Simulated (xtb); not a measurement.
xtb input:

```bash
xtb mol.xyz --gfn 1 --sp --chrg -1 --uhf 1
```
mol.xyz:
```
3

Sn    -0.00150192    -0.01055833     1.00959853
Br     1.07054344     1.79064646    -0.70090320
Br    -1.06839784    -1.77556313    -0.74138041
```

Question: What final total energy does it print?

Answer: -10.50758 Eh (GFN1-xTB).
